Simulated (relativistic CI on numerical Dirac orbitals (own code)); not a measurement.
## Line list: Forbidden lines, Fm³⁰⁺

Method of calculation: Dirac-Coulomb-Breit CI, orbitals from a KLI potential per configuration, model QED, unscaled Slater integrals (own radial code, finite nucleus).

Configurations in the expansion (outside the closed core [Kr] 4d10 4f14): 5s²5p⁶5d², 5s²5p⁶5d5f, 5s²5p⁵5d³, 5s²5p⁶5d6s, 5s²5p⁶5d5g, 5s5p⁶5d³, 5s²5p⁵5d²5f, 5s²5p⁶5d6p, 5s²5p⁶5f6s, 5s²5p⁵5d²5g, 5s5p⁶5d²5f, 5s²5p⁶6s6p, 5s²5p⁶5d6d, 5s²5p⁶5f5g, 5s²5p⁵5d²6s, 5s5p⁶5d²5g, 5s²5p⁶5d6f, 5s²5p⁶5g6p, 5s²5p⁶5d7s, 5s²5p⁵5d²6p, 5s²5p⁶5f², 5s²5p⁵5f³, 5s²5p⁶6s², 5s²5p⁵5f6s², 5s²5p⁶5g², 5s²5p⁵5f5g², 5p⁶5d⁴, 5p⁵5d⁵, 5p⁵5d⁴5f, 5s²5p⁶5f6p, 5s²5p⁵5f²6p, 5s²5p⁶5g6s, 5s²5p⁵5f5g6s, 5s²5p⁶6p², 5s²5p⁵5f6p². Double excitations out of closed p, d and f shells are left out; levels of such configurations are missing from the list, as are those of other unlisted configurations, and high levels can miss mixing partners. These lack a partner that the ground configuration has and come out too high: 5s²5p⁵5d²5g, 5s5p⁶5d²5f, 5s²5p⁵5d²6s, 5s5p⁶5d²5g, 5s²5p⁵5d²6p.

| λ vac (Å) | Lower | Upper | Type | A (s⁻¹) | E lower (eV) | E upper (eV) |
| --- | --- | --- | --- | --- | --- | --- |
| 58.514 | 5s²5p⁶5d² ³F3 [3] | 5s²5p⁶5d6s ¹D2 [105] | E2 | 2.39e+07 | 18.684 | 230.573 |
| 58.839 | 5s²5p⁶5d² ³F3 [3] | 5s²5p⁶5d6s ³D3 [104] | E2 | 2.83e+07 | 18.684 | 229.403 |
| 58.984 | 5s²5p⁶5d² ³F2 [1] | 5s²5p⁶5d6s ³D2 [93] | E2 | 5.99e+07 | 0.000 | 210.201 |
| 59.165 | 5s²5p⁶5d² ³F2 [1] | 5s²5p⁶5d6s ³D1 [91] | E2 | 5.34e+07 | 0.000 | 209.557 |
| 59.269 | 5s²5p⁶5d² ³P2 [4] | 5s²5p⁶5d6s ¹D2 [105] | E2 | 1.17e+07 | 21.384 | 230.573 |
| 59.558 | 5s²5p⁶5d² ¹G4 [6] | 5s²5p⁶5d6s ¹D2 [105] | E2 | 4.50e+07 | 22.399 | 230.573 |
| 59.602 | 5s²5p⁶5d² ³P2 [4] | 5s²5p⁶5d6s ³D3 [104] | E2 | 2.35e+07 | 21.384 | 229.403 |
| 59.869 | 5s²5p⁶5d² ³P1 [5] | 5s²5p⁶5d6s ³D3 [104] | E2 | 1.67e+07 | 22.312 | 229.403 |
| 59.895 | 5s²5p⁶5d² ¹G4 [6] | 5s²5p⁶5d6s ³D3 [104] | E2 | 2.87e+07 | 22.399 | 229.403 |
| 60.720 | 5s²5p⁶5d² ³P0 [2] | 5s²5p⁶5d6s ³D2 [93] | E2 | 1.57e+07 | 6.012 | 210.201 |
| 64.738 | 5s²5p⁶5d² ³F3 [3] | 5s²5p⁶5d6s ³D2 [93] | E2 | 3.16e+07 | 18.684 | 210.201 |
| 64.922 | 5s²5p⁶5d² ³F4 [7] | 5s²5p⁶5d6s ¹D2 [105] | E2 | 5.06e+07 | 39.600 | 230.573 |
| 64.956 | 5s²5p⁶5d² ³F3 [3] | 5s²5p⁶5d6s ³D1 [91] | E2 | 3.24e+07 | 18.684 | 209.557 |
| 65.323 | 5s²5p⁶5d² ³F4 [7] | 5s²5p⁶5d6s ³D3 [104] | E2 | 5.12e+07 | 39.600 | 229.403 |
| 65.637 | 5s²5p⁶5d² ¹D2 [8] | 5s²5p⁶5d6s ¹D2 [105] | E2 | 5.00e+07 | 41.679 | 230.573 |
| 65.664 | 5s²5p⁶5d² ³P2 [4] | 5s²5p⁶5d6s ³D2 [93] | E2 | 1.14e+07 | 21.384 | 210.201 |
| 65.888 | 5s²5p⁶5d² ³P2 [4] | 5s²5p⁶5d6s ³D1 [91] | E2 | 3.30e+07 | 21.384 | 209.557 |
| 66.019 | 5s²5p⁶5d² ¹G4 [6] | 5s²5p⁶5d6s ³D2 [93] | E2 | 5.34e+07 | 22.399 | 210.201 |
| 66.046 | 5s²5p⁶5d² ¹D2 [8] | 5s²5p⁶5d6s ³D3 [104] | E2 | 9.47e+06 | 41.679 | 229.403 |
| 66.215 | 5s²5p⁶5d² ³P1 [5] | 5s²5p⁶5d6s ³D1 [91] | E2 | 2.78e+07 | 22.312 | 209.557 |
| 68.110 | 5s²5p⁶5d² ¹S0 [9] | 5s²5p⁶5d6s ¹D2 [105] | E2 | 1.04e+07 | 48.536 | 230.573 |
| 76.426 | 5s²5p⁶5d² ³F4 [7] | 5s²5p⁶5d5f ³H°6 [87] | M2 | 1.43e+04 | 39.600 | 201.828 |
| 77.609 | 5s²5p⁵5d³ ³I°7 [44] | 5s²5p⁵5d²5f ³L9 [236] | M2 | 1.60e+04 | 166.976 | 326.732 |
| 83.506 | 5s²5p⁶5d² ¹G4 [6] | 5s²5p⁵5d³ ³H°6 [51] | M2 | 6.63e+03 | 22.399 | 170.872 |
| 105.94 | 5s²5p⁵5d³ ³I°7 [44] | 5s²5p⁵5d³ ³I°6 [131] | E2 | 6.59e+05 | 166.976 | 284.008 |
| 105.94 | 5s²5p⁵5d³ ³I°7 [44] | 5s²5p⁵5d³ ³I°6 [131] | M1 | 7.55e+06 | 166.976 | 284.008 |
| 109.59 | 5s²5p⁵5d³ ³H°6 [51] | 5s²5p⁵5d³ ³I°6 [131] | E2 | 8.68e+05 | 170.872 | 284.008 |
| 109.59 | 5s²5p⁵5d³ ³H°6 [51] | 5s²5p⁵5d³ ³I°6 [131] | M1 | 3.83e+06 | 170.872 | 284.008 |
| 112.16 | 5s²5p⁵5d³ ³D°1 [52] | 5s²5p⁵5d³ ³P°0 [127] | M1 | 4.72e+06 | 171.008 | 281.546 |
| 116.03 | 5s²5p⁵5d³ ³G°5 [59] | 5s²5p⁵5d³ ³I°6 [131] | E2 | 4.33e+05 | 177.153 | 284.008 |
| 116.03 | 5s²5p⁵5d³ ³G°5 [59] | 5s²5p⁵5d³ ³I°6 [131] | M1 | 8.33e+05 | 177.153 | 284.008 |
| 472.79 | 5s²5p⁶5d² ³P1 [5] | 5s²5p⁶5d² ¹S0 [9] | M1 | 1.48e+05 | 22.312 | 48.536 |
| 539.18 | 5s²5p⁶5d² ³F3 [3] | 5s²5p⁶5d² ¹D2 [8] | M1 | 1.32e+04 | 18.684 | 41.679 |
| 579.79 | 5s²5p⁶5d² ³F2 [1] | 5s²5p⁶5d² ³P2 [4] | M1 | 3.12e+04 | 0.000 | 21.384 |
| 592.77 | 5s²5p⁶5d² ³F3 [3] | 5s²5p⁶5d² ³F4 [7] | M1 | 6.76e+04 | 18.684 | 39.600 |
| 595.25 | 5s²5p⁵5d³ ⁵G°5 [37] | 5s²5p⁵5d³ ³H°6 [69] | M1 | 4.44e+04 | 163.257 | 184.086 |
| 610.91 | 5s²5p⁶5d² ³P2 [4] | 5s²5p⁶5d² ¹D2 [8] | M1 | 5.46e+04 | 21.384 | 41.679 |
| 628.06 | 5s²5p⁵5d³ ³H°6 [23] | 5s²5p⁵5d³ ³I°7 [44] | M1 | 2.19e+04 | 147.235 | 166.976 |
| 639.94 | 5s²5p⁵5d³ ⁵G°6 [39] | 5s²5p⁵5d³ ³H°6 [69] | M1 | 4.88e+04 | 164.711 | 184.086 |
| 640.19 | 5s²5p⁶5d² ³P1 [5] | 5s²5p⁶5d² ¹D2 [8] | M1 | 2.40e+04 | 22.312 | 41.679 |
| 663.59 | 5s²5p⁶5d² ³F2 [1] | 5s²5p⁶5d² ³F3 [3] | M1 | 6.41e+04 | 0.000 | 18.684 |
| 679.74 | 5s²5p⁵5d³ ³G°5 [19] | 5s²5p⁵5d³ ⁵G°6 [39] | M1 | 1.23e+04 | 146.472 | 164.711 |
| 709.45 | 5s²5p⁵5d³ ³H°6 [23] | 5s²5p⁵5d³ ⁵G°6 [39] | M1 | 3.68e+04 | 147.235 | 164.711 |
| 720.80 | 5s²5p⁶5d² ¹G4 [6] | 5s²5p⁶5d² ³F4 [7] | M1 | 1.88e+04 | 22.399 | 39.600 |
| 760.64 | 5s²5p⁶5d² ³P0 [2] | 5s²5p⁶5d² ³P1 [5] | M1 | 2.88e+04 | 6.012 | 22.312 |

Terms are leading LS components. Brackets give the number of a level in order of energy, since labels repeat. The list gives strong lines, with weight on those to low levels, among the lowest 400 of 6593 levels, so that lines to higher ones, which can be the strongest, are missing. Levels whose partners in the same complex of configurations lie outside the list can be far off, and so can their lines. Rates are taken at the computed energies, electric ones in the length gauge.

At this charge energies of transitions that change n are usually good to better than 1 %, and those within a shell (Δn = 0) to a few per cent. Terms inside the open d or f shell come out 10 to 20 % too wide with unscaled integrals.

LS names give the leading component of a level, which can be under half, so a name can repeat, a term be missing and a line seem to break the LS rules.

Timing: the calculation behind this took 7.3 s (wall time) on one thread of Intel Xeon 6975P-C (Granite Rapids). The host was shared, so the time is rough.
